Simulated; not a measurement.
Fr XXXII, 56 electrons, occupied as [Kr] 4d10 4f10.

All-electron calculation, non-relativistic Kohn-Sham, PBE, spin-polarised, spherical densities, point nucleus; open shells are filled with parallel spins first (spin-orbit coupling, left out, can overturn this in heavy ions); relativity is left out, which matters for an element this heavy. Program: a radial shooting solver on a logarithmic mesh with Libxc functionals.

Energy parts (hartree):
total: -22016.2541
kinetic: 22012.8157
electron-nucleus: -50202.5683
Hartree: 6533.1498
exchange-correlation: -359.6513

Orbitals (lengths in bohr, moments of r in powers of bohr; r(max) is where P^2 peaks; r(90%) holds 90 % of the orbital's charge):
orbital  occ.  eigenvalue (hartree)  r(90%)      <r>  <1/r>   r(max)
1s down     1             -3321.930  0.0309  0.01739  86.45  0.01154
1s up       1             -3321.930  0.0309  0.01739  86.45  0.01154
2s up       1             -598.2871   0.112  0.07293  20.45  0.06255
2s down     1             -598.2737   0.112  0.07292  20.45  0.06255
2p up       3             -578.8734  0.0992  0.06154  20.49  0.04845
2p down     3             -578.8658  0.0992  0.06154  20.49  0.04845
3s up       1             -173.7105   0.265   0.1820  8.025   0.1696
3s down     1             -173.4775   0.265   0.1819  8.031   0.1695
3p up       3             -164.3732   0.257   0.1729  7.985   0.1591
3p down     3             -164.1631   0.257   0.1727  7.991   0.1590
3d up       5             -146.9658   0.231   0.1501  7.925   0.1243
3d down     5             -146.8174   0.231   0.1500  7.931   0.1242
4s up       1             -66.24202   0.542   0.3823  3.704   0.3674
4s down     1             -66.00942   0.543   0.3827  3.697   0.3676
4p up       3             -62.00295   0.546   0.3811  3.635   0.3640
4p down     3             -61.76893   0.547   0.3816  3.628   0.3642
4d up       5             -54.18035   0.550   0.3752  3.501   0.3506
4d down     5             -53.93736   0.551   0.3758  3.493   0.3509
4f up       7             -43.61615   0.540   0.3553  3.291   0.2959
4f down     3             -43.33549   0.542   0.3563  3.285   0.2965
5s up       0             -34.19284   0.973   0.7028  1.978   0.7044
5s down     0             -34.09742   0.975   0.7040  1.973   0.7057
5p up       0             -32.31126   0.995   0.7148  1.928   0.7159
5p down     0             -32.21772   0.997   0.7161  1.923   0.7172

The highest occupied level is 4f down at -1179.2 eV. Summed over all electrons, <r^2> = 4.967 bohr^2, which gives a Langevin (diamagnetic) susceptibility term of -3.93 x 10^-6 cm^3/mol. The density falls to 0.001 e/bohr^3 at r = 1.14 bohr. The electron density at the nucleus is 4.739e+05 e/bohr^3. Spin moment in Bohr magnetons: 4. For comparison, the ionisation energy in NIST's Atomic Spectra Database is 1180 eV (theoretical). In exact Kohn-Sham theory the highest level is minus the ionisation energy, but local and semilocal functionals leave it too shallow, through self-interaction and a potential that decays too fast; potentials with the right tail come closer. Virial ratio -V/T = 2.00016.

Cost: the run behind this needed 0.13 s of wall time on one thread (processor not recorded).
